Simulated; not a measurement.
`BC(F)C[SiH3]` → `BC(C)F` + `[SiH2]` at 500 K and 1 bar (silylene formation by 1,1-elimination).

Gas-phase electronic energies from the program, PBE0-D4/def2-TZVP geometries. CCSD(T)/CBS adds triple-zeta CCSD(T) − MP2 to the extrapolated MP2 energy (def2 sets, frozen cores). This one scheme is used for every species. Each species was taken in one conformer, which may not be the lowest.

```json
{"species": "`BC(F)C[SiH3]`", "CCSD(T)/CBS energy (Eh)": "-494.54718", "H − E (kJ/mol)": "296.0", "S (J/(mol·K))": "426.3"}
{"species": "`BC(C)F`", "CCSD(T)/CBS energy (Eh)": "-204.26990", "H − E (kJ/mol)": "241.2", "S (J/(mol·K))": "351.9"}
{"species": "`[SiH2]`", "CCSD(T)/CBS energy (Eh)": "-290.19011", "H − E (kJ/mol)": "48.0", "S (J/(mol·K))": "226.5"}
```

H − E and S are ideal-gas, rigid-rotor, harmonic terms from PBE0-D4/def2-TZVP, for one conformer and one mirror image of each species. 1 Eh = 2625.50 kJ/mol, R = 8.31446 J/(mol·K).

**Question.** By hand: ΔE, ΔH, ΔS and ΔG.

**Answer.** ΔE = (-204.26990) + (-290.19011) − (-494.54718) = 0.08717 Eh = 228.9 kJ/mol. Δ(H − E) = 241.2 + 48.0 − 296.0 = -6.8, so ΔH = 222.1 kJ/mol. ΔS = 351.9 + 226.5 − 426.3 = 152.1 J/(mol·K). ΔG = 222.1 − 500 × (152.1)/1000 = 146.1 kJ/mol.

**Question.** By hand: the equilibrium constant, and the temperature at which ΔG would vanish if ΔH and ΔS stayed fixed.

**Answer.** log₁₀ K = −ΔG/(RT ln 10) = -15.3. ΔG = 0 at ΔH/ΔS = 1460 K.

The number of gas molecules changes by +1, which sets the sign of ΔS. A doubt of 5 kJ/mol in ΔE shifts log₁₀ K by 0.5 here. Other conformers and mirror images would add mixing entropy, several J/(mol·K) or more a flexible species. Modes under 60 cm⁻¹, often nearly free rotors, make the harmonic entropy too high. These are equilibria of isolated gas molecules and say nothing of rates. Largest T1 diagnostic: 0.014 (customary marks: 0.02 for closed shells, 0.045 for open ones).

Wall times of runs on species here (3 to 13 atoms): PBE0-D4/def2-TZVP relaxation (3 runs), 1.3 to 96 s each; PBE0-D4/def2-TZVP vibrational analysis (3 runs), 0.9 s to 5.4 min each. They ran on 2 to 4 threads of Arm Neoverse V2 (where recorded). Some hosts were shared with other jobs. The program was a development build.
